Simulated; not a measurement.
`B[SiH2]C=N` + `N[SiH3]` → `N=C[SiH2][SiH2]N` + BH₃  (formal exchange of groups at the Si–B bond)

Calculated with an electronic-structure code (gas phase, PBE0-D4/def2-TZVP geometries, no zero-point term in ΔE). CCSD(T)/CBS is the MP2 limit (def2-TZVPP, def2-QZVPP) plus CCSD(T) − MP2 in def2-TZVPP, frozen cores. This one scheme is used for every species. DFT in def2-TZVPP. B3LYP here is the variant with VWN-RPA as its local correlation; programs differ in this. One conformer a species, not always the lowest.

| level | ΔE (kJ/mol) | difference from CCSD(T)/CBS |
| --- | --- | --- |
| PBE-D4 | -22.3 | 2.1 |
| r2SCAN-D4 | -19.7 | 4.7 |
| PBE0-D4 | -25.5 | -1.1 |
| B3LYP-D4 | -25.9 | -1.5 |
| ωB97X-V | -24.5 | -0.1 |
| ωB97M-V | -23.5 | 0.9 |
| B2PLYP | -20.4 | 4.0 |
| PBE | -15.9 | 8.5 |
| r2SCAN | -17.8 | 6.6 |
| PBE0 | -19.6 | 4.8 |
| B3LYP | -15.8 | 8.6 |
| HF/def2-TZVPP | -16.2 | 8.2 |
| MP2/def2-TZVPP | -26.7 | -2.3 |
| SCS-MP2/def2-TZVPP | -23.8 | 0.6 |
| CCSD/def2-TZVPP | -22.2 | 2.2 |
| CCSD(T)/def2-TZVPP | -23.8 | 0.6 |
| HF/def2-QZVPP | -15.4 | 9.0 |
| MP2/def2-QZVPP | -26.7 | -2.3 |
| SCS-MP2/def2-QZVPP | -23.7 | 0.7 |
| HF/CBS(def2) | -15.3 | 9.1 |
| MP2/CBS(def2) | -27.2 | -2.8 |
| CCSD/CBS(def2) | -22.7 | 1.7 |
| CCSD(T)/CBS | -24.4 | 0 |

Largest T1 diagnostic among the species: 0.014.

In def2-TZVPP, CCSD(T) changes the Hartree–Fock value by −7.6 kJ/mol (the triples alone add −1.7 kJ/mol) and MP2 changes it by −10.5 kJ/mol. The D4 term adds −10.2 kJ/mol with B3LYP and −5.9 kJ/mol with PBE0; it sums over pairs of atoms, weighted by their polarisabilities, and B3LYP, whose exchange is more repulsive, gets the larger term. From PBE to PBE0 (25 % exact exchange), in def2-TZVPP and without D4, ΔE moves by −3.7 kJ/mol.

CCSD(T)/CBS has its own doubt, a few kJ/mol and more with outer-core shells, so smaller differences from it don't rank the levels.

Wall times of runs on species here (4 to 13 atoms): PBE-D4/def2-TZVPP single point (4 runs), 0.65 to 3.2 s each; B97M-V/def2-TZVPP single point (3 runs), 1.1 to 10 s each; r2SCAN-D4/def2-TZVPP single point (4 runs), 0.9 to 5.5 s each; PBE0-D4/def2-TZVP vibrational analysis (3 runs), 3.5 s to 2 min each; MP2/def2-QZVPP single point (2 runs), 21 to 31 s each; CCSD(T)/def2-TZVPP single point (4 runs), 0.85 s to 3.9 min each. They ran on 2 to 4 threads of Arm Neoverse V1 or Arm Neoverse V2 (where recorded). Some hosts were shared, so the times are rough. The program was a development build.
